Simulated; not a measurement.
CH6AlNSi (`[SiH3][CH]1[NH][AlH]1`). Total charge 0; spin multiplicity 1.

```json
{"atom": "Si1", "x (Å)": "-0.702", "y (Å)": "1.247", "z (Å)": "-0.351"}
{"atom": "C2", "x (Å)": "0.688", "y (Å)": "0.088", "z (Å)": "0.049"}
{"atom": "N3", "x (Å)": "0.572", "y (Å)": "-1.330", "z (Å)": "-0.492"}
{"atom": "Al4", "x (Å)": "0.394", "y (Å)": "-1.417", "z (Å)": "1.214"}
{"atom": "H5", "x (Å)": "-0.519", "y (Å)": "2.558", "z (Å)": "0.335"}
{"atom": "H6", "x (Å)": "-0.851", "y (Å)": "1.513", "z (Å)": "-1.815"}
{"atom": "H7", "x (Å)": "-1.992", "y (Å)": "0.651", "z (Å)": "0.110"}
{"atom": "H8", "x (Å)": "1.689", "y (Å)": "0.523", "z (Å)": "-0.030"}
{"atom": "H9", "x (Å)": "0.550", "y (Å)": "-1.495", "z (Å)": "-1.483"}
{"atom": "H10", "x (Å)": "0.171", "y (Å)": "-2.338", "z (Å)": "2.463"}
```

(1) List the harmonic frequencies (cm⁻¹, unscaled) at PBE0-D4/def2-TZVP. (Estimate.)

(2) Is this a minimum?

(3) Give the ideal-gas thermochemistry at 298.15 K and 1 bar (rigid rotor, harmonic oscillator; point group C1, symmetry number 1).

(4) Rotational constants (cm⁻¹)?

Results:

(1) The calculation gave: 120, 145, 224, 340, 440, 483, 533, 611, 695, 755, 824, 905, 925, 935, 961, 1017, 1136, 1242, 1994, 2173, 2179, 2201, 3047, 3653.

(2) Yes, all 24 modes are real.

(3) Zero-point energy 164.7 kJ/mol; H(298) − E = 184.2 kJ/mol; entropy 327.4 J/(mol·K), of which translation 164.6, rotation 108.7, vibration 54.1; G(298) − E = 86.6 kJ/mol.

(4) 0.3646, 0.08727, 0.07839.

Wall-clock times of runs on this molecule (10 atoms): PBE0-D4/def2-TZVP relaxation, 27 s; PBE0-D4/def2-TZVP vibrational analysis, 2.3 min. They ran on 2 threads of Intel Xeon at 2.6 GHz. The hosts were shared, so the times are rough. The program was a development build.
